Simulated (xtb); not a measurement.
The xtb input:
```
$ xtb mol.xyz --gfn 0 --chrg 1 --uhf 2 --json

# file mol.xyz
10

O     -1.15882728    -1.43604996     0.61183593
S     -0.68826019    -0.12337787     0.50901837
O     -1.07012657     0.95605984     1.31157998
O     -1.45627572     0.39805813    -1.17618158
C      1.07298322     0.02300737    -0.21466495
F      1.91728231    -0.28227785     0.72194299
F      1.18697518     1.26112861    -0.60956704
F      1.11009269    -0.81226390    -1.21607936
H     -1.96513327    -0.27541015    -1.67610407
H     -1.90791815     1.26758606    -1.22474418
```

### Question
What does this run give for the total energy, partial charges in atom order?

### Answer

```json
{
 "total_energy": "-25.8771 Eh",
 "partial_charges_in_atom_order": "O1 -0.23, S2 0.77, O3 -0.23, O4 -0.55, C5 0.84, F6 -0.17, F7 -0.18, F8 -0.18, H9 0.46, H10 0.46"
}
```
